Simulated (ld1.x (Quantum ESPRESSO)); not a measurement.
# Scattering properties, ultrasoft potential for V

```
Element                 : V (Z = 23)
Generator               : ld1.x (Quantum ESPRESSO) 7.5
Type                    : ultrasoft
Functional              : PBEsol
Relativity              : fully relativistic
Frozen core             : [Ne]
Valence charge          : 13
Reference configuration : 3s2 3p6 3d3 4s2 4p0
Partial waves           : 3s (bound): rcut 1.70, rcutus 2.00 bohr; 4s (bound): rcut 1.70, rcutus 2.00 bohr; 3p (bound): rcut 1.40, rcutus 1.70 bohr; 4p (bound, empty): rcut 1.40, rcutus 1.70 bohr; 3d (bound): rcut 1.30, rcutus 1.40 bohr; 3d channel at 0.35 Ry: rcut 1.30, rcutus 1.40 bohr
Local potential         : all-electron potential smoothed inside 1.55 bohr (lloc = -1)
Core correction         : Bessel-smoothed model core inside 1.25 bohr
Augmentation charge     : PSQ, inside the norm-conserving radii
```

Open shells are filled in proportion to 2j + 1 (rel_dist='average').

The phase is arctan(r·u′/u) with u = r·R(r), unwrapped; energies in Ry, scanned from -7 to 5 Ry. A pole is an energy at which the radial function vanishes at the test radius. The pseudo phase is shifted by a multiple of π to meet the all-electron one at the reference energy, and phase errors are pseudo minus all-electron; the curves can meet again beyond the range given. Levels narrower than the energy grid can be missing from the lists of poles.

Problem. For each channel, where are the poles, and over which energies does the pseudopotential scatter like the atom?

Solution.

```
channel  radius (bohr)  reference energy (Ry)  poles, all-electron  poles, pseudo  unbroken range about the reference energy with phases within 0.05 rad  phase error 1 Ry above the reference energy (rad)
      s           2.19                  -0.35          -5.06, 4.41    -5.06, 4.64                                                        the whole range                                             +0.004
   p1/2           2.19                  -0.11                -3.11    -3.11, 3.96                                                              below 1.2                                             -0.017
   p3/2           2.19                  -0.10                -3.04    -3.04, 3.96                                                              below 1.2                                             -0.016
   d3/2           2.19                  -0.38                 0.09           0.09                                                        the whole range                                             +0.000
   d5/2           2.19                  -0.38                 0.10           0.10                                                        the whole range                                             -0.000
```

The ghost test of this file was not conclusive. Its overlap operator is not positive definite in a basis up to 400 Ry (lowest eigenvalue s -0.05), so the file is unfit for use: the generalised eigenproblem breaks down once the basis is large enough, and its test numbers describe a broken file.

Phases in the p1/2 channel:

```
E (Ry)  all-electron  pseudo
 -7.00         1.382   1.382
 -6.74         1.378   1.377
 -6.48         1.373   1.372
 -6.22         1.367   1.366
 -5.96         1.360   1.359
 -5.70         1.353   1.352
 -5.44         1.345   1.344
 -5.18         1.335   1.334
 -4.92         1.323   1.322
 -4.66         1.308   1.307
 -4.40         1.288   1.287
 -4.14         1.257   1.256
 -3.88         1.199   1.197
 -3.62         1.028   1.026
 -3.36        -0.703  -0.705
 -3.10        -1.581  -1.581
 -2.84        -1.701  -1.702
 -2.58        -1.753  -1.754
 -2.32        -1.786  -1.788
 -2.06        -1.814  -1.815
 -1.80        -1.839  -1.840
 -1.54        -1.865  -1.866
 -1.28        -1.892  -1.893
 -1.02        -1.923  -1.924
 -0.76        -1.960  -1.960
 -0.50        -2.003  -2.004
 -0.24        -2.058  -2.059
  0.02        -2.130  -2.130
  0.28        -2.227  -2.228
  0.54        -2.365  -2.368
  0.80        -2.565  -2.577
  1.06        -2.856  -2.886
  1.32        -3.231  -3.291
  1.58        -3.612  -3.691
  1.84        -3.911  -3.994
  2.10        -4.118  -4.199
  2.36        -4.260  -4.338
  2.62        -4.359  -4.437
  2.88        -4.433  -4.511
  3.14        -4.488  -4.571
  3.40        -4.532  -4.620
  3.66        -4.568  -4.665
  3.92        -4.598  -4.706
  4.18        -4.623  -4.747
  4.44        -4.645  -4.790
  4.70        -4.665  -4.839
  4.96        -4.682  -4.901
```

Run time: the run behind this took 2.4 s of wall time on one thread (processor not recorded).
